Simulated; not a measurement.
Problem. Cf16+, 82 electrons, occupied as [Hg] 5f2. All-electron calculation, scalar-relativistic Kohn-Sham, LDA (Slater exchange, VWN5 correlation), spin-polarised, spherical densities, finite nucleus; open shells are filled with parallel spins first (spin-orbit coupling, left out, can overturn this in heavy ions); Fermi nuclear charge, rms radius 5.84 fm (estimated from 0.836 A^(1/3) + 0.57 fm). Program: a radial shooting solver on a logarithmic mesh with Libxc functionals. Some entries of the table are withheld. Estimate them.

orbital  occ.  eigenvalue (hartree)  r(max) (bohr)
1s down     1             -4987.114       0.007219
1s up       1             -4987.114       0.007219
2s up       1             -965.3456        0.04373
2s down     1             -965.3447        0.04373
2p up       3             -785.7619        0.03807
2p down     3             -785.7611        0.03807
3s up       1             -257.3145         0.1243
3s down     1             -257.2988         0.1243
3p up       3             -208.1803         0.1287
3p down     3             -208.1639         0.1287
3d up       5             -169.4939         0.1055
3d down     5             -169.4805         0.1055
4s up       1             -76.35864         0.2757
4s down     1             -76.34733         0.2757
4p up       3             -60.31905         0.2977
4p down     3             -60.30837         0.2977
4d up       5             -45.59288         0.3001
4d down     5             -45.58098         0.3001
4f up       7             -30.53172         0.2568
4f down     7             -30.51522         0.2568
5s up       1             -26.04306         0.5607
5s down     1             -25.99345         0.5604
5p up       3             -20.79725         0.6240
5p down     3             -20.73769         0.6235
5d up       5             -15.60814         0.6896
5d down     5             -15.54187         0.6889
6s up       1             -11.77474          1.085
6s down     1             -11.71392          1.086
5f up       2             -10.55069         0.7861
5f down     0             -10.48174         0.7853
6p up       0              -9.94204          1.223
6p down     0              -9.89073          1.224
7s up       0                   (1)            (2)
7s down     0                   (3)            (4)

Solution. 
(1) 7s up eigenvalue (hartree): -6.77009
(2) 7s up r(max) (bohr): 1.879
(3) 7s down eigenvalue (hartree): -6.74827
(4) 7s down r(max) (bohr): 1.884

Run time: the calculation behind this took 0.33 s (wall time) on one thread (processor not recorded).
